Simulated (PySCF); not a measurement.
Someone meant to run PySCF with M06/3-21G on C₆H₆, charge -1, doublet, geometry from GFN2-xTB (a state made from the parent by changing its charge; the spin is typed, not shown lowest) (in this run its highest filled SCF level lies above zero, so its values depend strongly on the basis, on diffuse functions most of all).

Here is a job for PySCF.
```python
from pyscf import gto, scf, dft

mol = gto.Mole()
mol.atom = '''
C    -0.79209486    1.14402906    0.04294872
C    -1.40815868   -0.08704909   -0.05219417
C    -0.57965949   -1.28365722   -0.09711679
C     0.79209486   -1.14402906   -0.04294872
C     1.40815868    0.08704909    0.05219417
C     0.57965949    1.28365722    0.09711679
H    -1.41475422    2.04334103    0.07671036
H    -2.49017263   -0.17889071
H    -1.04845221   -2.26117925   -0.17198459
H     1.41475422   -2.04334103   -0.07671036
H     2.49017263    0.17889071    0.09381208
H     1.04845221    2.26117925    0.17198459
'''
mol.basis = '3-21g'
mol.charge = -1
mol.spin = 1
mol.verbose = 4
mol.build()

mf = dft.UKS(mol)
mf.xc = 'm06'
mf.kernel()
```

It wrote (shortened):

```
Traceback (most recent call last):
  File "input.py", line 22, in <module>
  File "site-packages/pyscf/gto/mole.py", line 2558, in build
  File "site-packages/pyscf/gto/mole.py", line 394, in format_atom
  File "site-packages/pyscf/gto/mole.py", line 394, in <listcomp>
  File "site-packages/pyscf/gto/mole.py", line 372, in str2atm
ValueError: Coordinates error in H    -2.49017263   -0.17889071
```

### Question
Why isn't this the intended calculation, and what should change?

### Answer
The z coordinate of atom 8 was lost. The program stops before any SCF cycle: `ValueError: Coordinates error in H    -2.49017263   -0.17889071`. Mend: give three coordinates.
```diff
-H    -2.49017263   -0.17889071
+    H    -2.49017263   -0.17889071   -0.09381208
```
The mended run converges to -230.77700 Eh.
